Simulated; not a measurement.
Consider the ligand exchange at a B–Cl bond: `OBCl` + `[NH2][GaH2]` → `OB[NH][GaH2]` + HCl.

Program: an electronic-structure code. Geometries: PBE0-D4/def2-TZVP. ΔE: electronic, gas phase. CBS: MP2 limit from def2 TZ/QZ plus the TZ coupled-cluster correction, frozen cores. This one scheme is used for every species. Functionals use def2-TZVPP. For Ga outer-core shells are correlated without core-valence functions, which leaves a few kJ/mol of doubt a bond. Scalar relativity is left out up to krypton. Each species was taken in one conformer, which may not be the lowest. Close contacts that the SMILES don't draw, and that count in the energies: Ga···O 2.21 Å in `OB[NH][GaH2]`.

```csv
level,ΔE (kcal/mol),difference from CCSD(T)/CBS
revPBE-D4,1.7,2.4
B97M-V,0.3,1.0
r2SCANh-D4,-0.3,0.4
BHLYP-D4,-1.3,-0.6
ωB97X-V,-0.4,0.3
B2PLYP,0.5,1.2
CAM-B3LYP,0.1,0.8
RPA@PBE/def2-TZVPP,-2.1,-1.4
HF/def2-SVP,-1.1,-0.4
CCSD(T)/def2-TZVPP,-2.0,-1.3
CCSD(T)/CBS,-0.7,0
```

Largest T1 diagnostic among the species: 0.014.

Leaving LDA and LC-ωPBE aside and taking each functional with its dispersion term where it has one, the values, not all of them listed here, spread over 3.0 kcal/mol, from BHLYP-D4 to BLYP-D4. LDA lies −4.1 kcal/mol from PBE without D4. In def2-TZVPP, CCSD(T) changes the Hartree–Fock value by −2.0 kcal/mol (the triples alone add −0.0 kcal/mol) and MP2 changes it by −1.4 kcal/mol. At CCSD(T), def2-SVP lies −0.8 kcal/mol from the extrapolated value and def2-TZVPP −1.3 kcal/mol.

CCSD(T)/CBS has its own doubt, a few kJ/mol and more with outer-core shells, so smaller differences from it don't rank the levels.

Wall-clock times of runs on species here (2 to 9 atoms): CCSD(T)/def2-SVP single point (4 runs), 0.1 to 6.5 s each; BHLYP-D4/def2-TZVPP single point (4 runs), 0.25 to 3.8 s each; wB97X-V/def2-TZVPP single point (4 runs), 0.6 to 10 s each; PBE0-D4/def2-TZVP vibrational analysis (4 runs), 1.5 s to 2.4 min each. They ran on 2 to 4 threads of AMD EPYC 9R45 or Arm Neoverse V2 (where recorded). Some hosts were shared, and the program was a development build.
